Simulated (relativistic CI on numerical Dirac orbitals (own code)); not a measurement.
# Calculated levels, Fl XCVIII

Calculated at this level of theory: Dirac-Coulomb-Breit CI, orbitals from a KLI potential per configuration, model QED, unscaled Slater integrals (own radial code, finite nucleus).

Configurations in the expansion (outside the closed core [Ne]): 3s2 3p5, 3s2 3p4 3d, 3s 3p6, 3s 3p5 3d, 3s 3p4 3d2, 3p6 3d, 3s2 3p4 4s, 3s2 3p3 3d 4p, 3s2 3p4 4p, 3s 3p4 3d 4s, 3s2 3p4 4d, 3p6 4s, 3s2 3p4 4f, 3s 3p5 4s, 3p6 4p, 3s 3p5 4p, 3s2 3p4 5s, 3p5 3d 4p, 3s2 3p3 4s 4p, 3s 3p5 4d, 3s2 3p4 5p, 3s 3p5 4f, 3s2 3p4 5d, 3s2 3p4 5f, 3s2 3p4 5g, 3s 3p4 4s2, 3s2 3p4 6s, 3s2 3p4 6p, 3s2 3p3 3d2, 3s2 3p2 3d3, 3s 3p3 3d3, 3s2 3p2 3d2 4s, 3s2 3p2 3d2 4p, 3s2 3p2 3d2 4d, 3p5 3d2, 3p4 3d3, 3p4 3d2 4s, 3p4 3d2 4p, 3p4 3d2 4d, 3s2 3p3 3d 4s, 3s 3p3 3d2 4s, 3s2 3p2 3d 4s2, 3s2 3p2 3d 4s 4p, 3s2 3p2 3d 4s 4d, 3p5 3d 4s, 3p4 3d 4s2, 3p4 3d 4s 4p, 3p4 3d 4s 4d, 3s2 3p3 4s2, 3s 3p3 3d 4s2, 3s2 3p2 4s2 4p, 3s2 3p2 4s2 4d, 3s2 3p3 4p2, 3s2 3p2 3d 4p2, 3s 3p3 3d 4p2, 3s2 3p2 4s 4p2, 3s2 3p2 4p3, 3s2 3p2 4p2 4d. Double excitations out of closed p, d and f shells are left out; levels of such configurations are missing from the list, as are those of other unlisted configurations, and high levels can miss mixing partners. These lack a partner that the ground configuration has and come out too high: 3s2 3p4 4f, 3s 3p5 4p, 3s2 3p4 5s, 3s 3p5 4d, 3s2 3p4 5p.

The lowest level is 3s2 3p5 2P°_3/2, with 100 % of that term; Hund's rules for 3s2 3p5 give 2P° with J = 3/2, in agreement.

| No. | Configuration | Term | J | E (eV) | % | Next component (%) | Landé g | jj configuration (%) |
| --- | --- | --- | --- | --- | --- | --- | --- | --- |
| 1 | 3s2 3p5 | 2P° | 3/2 | 0.00 | 100 |  | 1.298 | 3p3/2^3 (100) |
| 2 | 3s2 3p4 3d | 2D | 3/2 | 416.98 | 34 | 33 4D | 1.151 | 3p3/2^2 3d3/2 (100) |
| 3 | 3s2 3p4 3d | 4D | 5/2 | 428.86 | 30 | 29 2F | 1.113 | 3p3/2^2 3d3/2 (100) |
| 4 | 3s2 3p4 3d | 2F | 7/2 | 429.43 | 38 | 30 2G | 1.071 | 3p3/2^2 3d3/2 (100) |
| 5 | 3s2 3p4 3d | 4P | 1/2 | 430.69 | 54 | 23 2P | 1.798 | 3p3/2^2 3d3/2 (100) |
| 6 | 3s2 3p4 3d | 2D | 3/2 | 467.55 | 65 | 18 4F | 0.803 | 3p3/2^2 3d3/2 (100) |
| 7 | 3s2 3p3 3d2 | 4F° | 3/2 | 860.19 | 27 | 24 2D° | 0.881 | 3p3/2 3d3/2^2 (100) |
| 8 | 3s2 3p3 3d2 | 2G° | 7/2 | 871.13 | 27 | 22 2F° | 0.998 | 3p3/2 3d3/2^2 (100) |
| 9 | 3s2 3p3 3d2 | 2F° | 5/2 | 871.48 | 25 | 22 4F° | 0.958 | 3p3/2 3d3/2^2 (100) |
| 10 | 3s2 3p3 3d2 | 4D° | 1/2 | 873.16 | 48 | 29 2P° | 0.215 | 3p3/2 3d3/2^2 (100) |
| 11 | 3s2 3p3 3d2 | 2P° | 3/2 | 920.12 | 25 | 21 2D° | 1.296 | 3p3/2 3d3/2^2 (100) |
| 12 | 3s2 3p4 3d | 2F | 7/2 | 994.76 | 50 | 40 4D | 1.222 | 3p3/2^2 3d5/2 (100) |
| 13 | 3s2 3p4 3d | 4F | 9/2 | 996.41 | 67 | 33 2G | 1.226 | 3p3/2^2 3d5/2 (100) |
| 14 | 3s2 3p4 3d | 2P | 1/2 | 1016.07 | 65 | 21 2S | 1.033 | 3p3/2^2 3d5/2 (100) |
| 15 | 3s2 3p4 3d | 2D | 5/2 | 1049.58 | 57 | 21 4P | 1.181 | 3p3/2^2 3d5/2 (100) |
| 16 | 3s2 3p4 3d | 2P | 3/2 | 1061.63 | 46 | 33 2D | 1.185 | 3p3/2^2 3d5/2 (100) |
| 17 | 3s2 3p4 3d | 2D | 5/2 | 1068.37 | 65 | 19 4D | 1.188 | 3p3/2^2 3d5/2 (100) |
| 18 | 3s2 3p2 3d3 | 4F | 3/2 | 1333.91 | 32 | 26 2D | 0.748 | 3p1/2^2 3d3/2^3 (100) |
| 19 | 3s2 3p3 3d2 | 4G° | 9/2 | 1430.11 | 33 | 17 2G° | 1.142 | 3p3/2 3d3/2 3d5/2 (100) |
| 20 | 3s2 3p3 3d2 | 4F° | 7/2 | 1440.09 | 22 | 21 2F° | 1.183 | 3p3/2 3d3/2 3d5/2 (100) |
| 21 | 3s2 3p3 3d2 | 2H° | 11/2 | 1459.77 | 44 | 30 4G° | 1.101 | 3p3/2 3d3/2 3d5/2 (100) |
| 22 | 3s2 3p3 3d2 | 2F° | 5/2 | 1461.75 | 24 | 17 4D° | 1.126 | 3p3/2 3d3/2 3d5/2 (100) |
| 23 | 3s2 3p3 3d2 | 4D° | 3/2 | 1462.04 | 33 | 20 2D° | 1.051 | 3p3/2 3d3/2 3d5/2 (100) |
| 24 | 3s2 3p3 3d2 | 4P° | 1/2 | 1463.10 | 39 | 22 2S° | 1.552 | 3p3/2 3d3/2 3d5/2 (100) |
| 25 | 3s2 3p3 3d2 | 4D° | 5/2 | 1463.85 | 27 | 18 4P° | 1.322 | 3p3/2 3d3/2 3d5/2 (100) |
| 26 | 3s2 3p3 3d2 | 2F° | 7/2 | 1471.03 | 32 | 29 2G° | 1.062 | 3p3/2 3d3/2 3d5/2 (100) |
| 27 | 3s2 3p3 3d2 | 2G° | 7/2 | 1492.16 | 24 | 21 2F° | 1.092 | 3p3/2 3d3/2 3d5/2 (100) |
| 28 | 3s2 3p3 3d2 | 2D° | 5/2 | 1492.57 | 25 | 20 4F° | 1.158 | 3p3/2 3d3/2 3d5/2 (100) |
| 29 | 3s2 3p3 3d2 | 2G° | 9/2 | 1499.85 | 39 | 25 2H° | 1.056 | 3p3/2 3d3/2 3d5/2 (100) |
| 30 | 3s2 3p3 3d2 | 2P° | 3/2 | 1500.43 | 23 | 18 4P° | 1.319 | 3p3/2 3d3/2 3d5/2 (100) |
| 31 | 3s2 3p3 3d2 | 2D° | 3/2 | 1516.78 | 27 | 24 4F° | 1.036 | 3p3/2 3d3/2 3d5/2 (100) |
| 32 | 3s2 3p3 3d2 | 2F° | 5/2 | 1525.34 | 48 | 22 2D° | 0.917 | 3p3/2 3d3/2 3d5/2 (100) |
| 33 | 3s2 3p3 3d2 | 2P° | 1/2 | 1531.71 | 49 | 35 4D° | 0.650 | 3p3/2 3d3/2 3d5/2 (100) |
| 34 | 3s2 3p2 3d3 | 4F | 5/2 | 1915.43 | 33 | 17 6G | 1.041 | 3p1/2^2 3d3/2^2 3d5/2 (100) |
| 35 | 3s2 3p2 3d3 | 4P | 3/2 | 1926.19 | 19 | 18 4F | 1.119 | 3p1/2^2 3d3/2^2 3d5/2 (100) |
| 36 | 3s2 3p2 3d3 | 2H | 9/2 | 1928.19 | 28 | 23 2G | 0.992 | 3p1/2^2 3d3/2^2 3d5/2 (100) |
| 37 | 3s2 3p2 3d3 | 2G | 7/2 | 1932.06 | 26 | 19 2F | 1.002 | 3p1/2^2 3d3/2^2 3d5/2 (100) |
| 38 | 3s2 3p2 3d3 | 4P | 1/2 | 1935.70 | 31 | 24 2P | 1.729 | 3p1/2^2 3d3/2^2 3d5/2 (100) |
| 39 | 3s2 3p2 3d3 | 2D | 5/2 | 1983.76 | 26 | 20 2F | 1.162 | 3p1/2^2 3d3/2^2 3d5/2 (100) |
| 40 | 3s2 3p3 3d2 | 4G° | 11/2 | 2027.36 | 45 | 24 2H° | 1.197 | 3p3/2 3d5/2^2 (100) |
| 41 | 3s2 3p3 3d2 | 2D° | 5/2 | 2047.56 | 32 | 22 2F° | 1.190 | 3p3/2 3d5/2^2 (100) |
| 42 | 3s2 3p3 3d2 | 2F° | 7/2 | 2051.42 | 32 | 30 4D° | 1.209 | 3p3/2 3d5/2^2 (100) |
| 43 | 3s2 3p3 3d2 | 4F° | 9/2 | 2056.92 | 42 | 28 2G° | 1.190 | 3p3/2 3d5/2^2 (100) |
| 44 | 3s2 3p3 3d2 | 2P° | 1/2 | 2082.19 | 48 | 19 4D° | 0.997 | 3p3/2 3d5/2^2 (100) |
| 45 | 3s2 3p3 3d2 | 2F° | 7/2 | 2106.79 | 35 | 25 4D° | 1.169 | 3p3/2 3d5/2^2 (100) |
| 46 | 3s2 3p3 3d2 | 2D° | 5/2 | 2112.97 | 33 | 22 2F° | 1.140 | 3p3/2 3d5/2^2 (100) |
| 47 | 3s2 3p3 3d2 | 2P° | 3/2 | 2114.09 | 34 | 22 2D° | 1.253 | 3p3/2 3d5/2^2 (100) |
| 48 | 3s2 3p3 3d2 | 2P° | 3/2 | 2134.98 | 33 | 27 2D° | 1.242 | 3p3/2 3d5/2^2 (99) |
| 49 | 3s2 3p2 3d3 | 4F | 7/2 | 2511.56 | 26 | 13 4G | 1.123 | 3p1/2^2 3d3/2 3d5/2^2 (100) |
| 50 | 3s2 3p2 3d3 | 4F | 9/2 | 2518.82 | 22 | 19 2H | 1.101 | 3p1/2^2 3d3/2 3d5/2^2 (100) |
| 51 | 3s2 3p2 3d3 | 2H | 11/2 | 2532.91 | 39 | 18 4G | 1.058 | 3p1/2^2 3d3/2 3d5/2^2 (100) |
| 52 | 3s2 3p2 3d3 | 4F | 3/2 | 2533.08 | 23 | 19 2D | 1.056 | 3p1/2^2 3d3/2 3d5/2^2 (100) |
| 53 | 3s2 3p2 3d3 | 4P | 5/2 | 2537.37 | 23 | 19 2D | 1.319 | 3p1/2^2 3d3/2 3d5/2^2 (100) |
| 54 | 3s2 3p2 3d3 | 2P | 1/2 | 2537.75 | 27 | 27 4P | 1.557 | 3p1/2^2 3d3/2 3d5/2^2 (100) |
| 55 | 3s2 3p2 3d3 | 2F | 7/2 | 2553.25 | 31 | 23 2G | 1.045 | 3p1/2^2 3d3/2 3d5/2^2 (100) |
| 56 | 3s2 3p2 3d3 | 2F | 5/2 | 2558.12 | 27 | 20 2D | 1.043 | 3p1/2^2 3d3/2 3d5/2^2 (100) |
| 57 | 3s2 3p2 3d3 | 2D | 3/2 | 2598.65 | 40 | 29 4F | 0.811 | 3p1/2^2 3d3/2 3d5/2^2 (100) |
| 58 | 3s2 3p2 3d3 | 4F | 9/2 | 3118.56 | 27 | 23 2G | 1.162 | 3p1/2^2 3d5/2^3 (100) |
| 59 | 3s2 3p2 3d3 | 2D | 3/2 | 3147.21 | 24 | 22 2P | 1.161 | 3p1/2^2 3d5/2^3 (100) |
| 60 | 3s2 3p2 3d3 | 2D | 5/2 | 3165.15 | 25 | 18 2F | 1.162 | 3p1/2^2 3d5/2^3 (100) |
| 61 | 3s2 3p5 | 2P° | 1/2 | 3267.67 | 99 |  | 0.610 | 3p1/2 3p3/2^4 (99) |
| 62 | 3s 3p6 | 2S | 1/2 | 3637.70 | 55 | 17 3s2 3p4 3d 4D | 1.471 | 3s (55) |
| 63 | 3s2 3p4 3d | 4D | 1/2 | 3666.86 | 63 | 17 3s 3p6 2S | 0.593 | 3p1/2 3p3/2^3 3d3/2 (82) |
| 64 | 3s2 3p4 3d | 4F | 3/2 | 3679.31 | 38 | 29 4D | 0.858 | 3p1/2 3p3/2^3 3d3/2 (99) |
| 65 | 3s2 3p4 3d | 2G | 7/2 | 3687.62 | 60 | 24 2F | 0.971 | 3p1/2 3p3/2^3 3d3/2 (100) |
| 66 | 3s2 3p4 3d | 4F | 5/2 | 3688.82 | 50 | 37 2F | 0.949 | 3p1/2 3p3/2^3 3d3/2 (100) |
| 67 | 3s2 3p4 3d | 2D | 5/2 | 3751.42 | 40 | 32 2F | 1.092 | 3p1/2 3p3/2^3 3d3/2 (99) |
| 68 | 3s2 3p4 3d | 2D | 3/2 | 3759.49 | 35 | 32 2P | 1.171 | 3p1/2 3p3/2^3 3d3/2 (99) |
| 69 | 3s2 3p4 3d | 2P | 1/2 | 3783.72 | 31 | 27 3s 3p6 2S | 1.697 | 3p1/2 3p3/2^3 3d3/2 (73) |
| 70 | 3s 3p5 3d | 4P° | 1/2 | 4028.68 | 74 | 8 3s2 3p3 3d2 4P° | 2.235 | 3s 3p3/2^3 3d3/2 (86) |

Energies count from the lowest computed level; ° marks odd parity. Filled j subshells are mostly left out of the jj labels.

The mean weight of the leading LS term, summed over parents, in these 70 levels is 39 %, and that of the leading jj configuration (from the same eigenvectors) 98 %, so jj coupling describes them better and the LS labels are nominal.

At this charge energies of transitions that change n are usually good to better than 1 %, and those within a shell (Δn = 0) to a few per cent.

LS names give the leading component of a level, which can be under half, so a name can repeat, a term be missing and a line seem to break the LS rules.

Cost: the calculation behind this took 25 s of wall time on one thread of Arm Neoverse N1. The host was shared with other jobs, which can slow a run.
